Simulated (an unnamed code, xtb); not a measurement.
One start relaxed at several levels (xtb for GFN2-xTB, else the unnamed code in def2-TZVP; the unnamed code runs restricted): C3H2S3 (intended: SMILES S=c1sccs1), all coordinates scaled by 1.20.

```xyz
8

S      0.0718     3.1319    -1.7956
C      0.0377     1.6433    -0.9422
S      1.5084     0.2629    -0.8996
C      0.7456    -1.2107     0.3087
C     -0.7927    -0.8516     0.8737
S     -1.4803     0.9607     0.1980
H      1.3830    -2.3018     0.6041
H     -1.4732    -1.6350     1.6530
```
Charge 0, spin multiplicity 1.

Bonds are judged by distance (1.2 times the sum of covalent radii, 1.32 for bridging hydrogen, 1.5 where pieces are held stiffly; atoms across a flat four-ring of two O, N, S or halogen bridges, and doubly bridged s-block atoms, are not joined).

| level | first stationary point | lowering from it (kcal/mol) | final structure | point group | C–C bonds (Å) | C–S bonds (Å) | C–H bonds (Å) | lowest mode (cm⁻¹) | rough cost (core-s, shared machine) |
|---|---|---|---|---|---|---|---|---|---|
| GFN2-xTB | minimum | 0.0 | same bonds | C2v | 1.335 | 1.627 to 1.755 | 1.074 | 119 | - |
| B3LYP (VWN5)-D3(BJ) | minimum | 0.0 | same bonds | C2v | 1.339 | 1.637 to 1.752 | 1.080 | 140 | 500 |
